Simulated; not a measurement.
Born–Oppenheimer molecular dynamics of F$_{3}$GeHO (6 atoms, charge 0, multiplicity 1). It starts from a relaxed structure.

The calculation used RHF/def2-SVP.

```
ensemble        : NVT, Nosé–Hoover chain
time step       : 3 fs
steps asked     : 40
set temperature : 1000 K
thermostat      : time constant 100 fs, chain length 3 (defaults)
seed            : 728276
```

First frame:

```xyz
6
Properties=species:S:1:pos:R:3
Ge -0.015 -0.020 0.027
O -0.027 -0.074 1.733
H -0.848 -0.186 2.191
F 1.575 0.014 -0.516
F -0.807 1.342 -0.580
F -0.787 -1.357 -0.657
```

Q: What does the run give?

A: All steps were run.

* steps done: 40
* time covered: 120 fs
* mean temperature over the second half: 1150 K
* spread of the potential energy over the second half: 20.1 meV per atom
* mean potential energy of the second half above the start: 2038.0 meV per atom

The conserved energy changed by up to 2500 meV per atom, so the integration failed: the time step of 3 fs is too long for the fastest motions that this run met, and the later frames carry no physical meaning.

Q: What happens to the structure?

A: Parted: O2–H3 0.95 → 15.61 Å. It ends as F3GeO + H. Pairs count as bonded within 1.25 times the sum of covalent radii (0.12 Å more for H–H). This is one draw of velocities; another would differ in detail.

Q: How do temperature and energy run in time?

A: 
```csv
time (fs),T (K),potential energy less start (eV),conserved less start (meV/atom)
0,1000,0.000,0.00
6,834,0.166,13.37
12,3520,1.532,472.38
18,9291,9.913,2402.73
24,5454,11.454,2387.92
30,3945,11.917,2386.49
36,3238,12.019,2385.91
42,2849,11.997,2385.51
48,2534,11.980,2385.52
54,2291,11.964,2385.46
60,2080,11.962,2385.24
66,1788,12.028,2385.21
72,1419,12.159,2385.41
78,1110,12.278,2385.56
84,935,12.338,2385.40
90,823,12.374,2385.52
96,823,12.356,2385.53
102,936,12.279,2385.34
108,1027,12.212,2385.12
114,984,12.217,2385.30
120,903,12.242,2385.30
```

Time of the run: 40 s on 2 threads of Intel(R) Xeon(R) 6975P-C (Granite Rapids), on a shared host, peak memory 0.21 GiB.
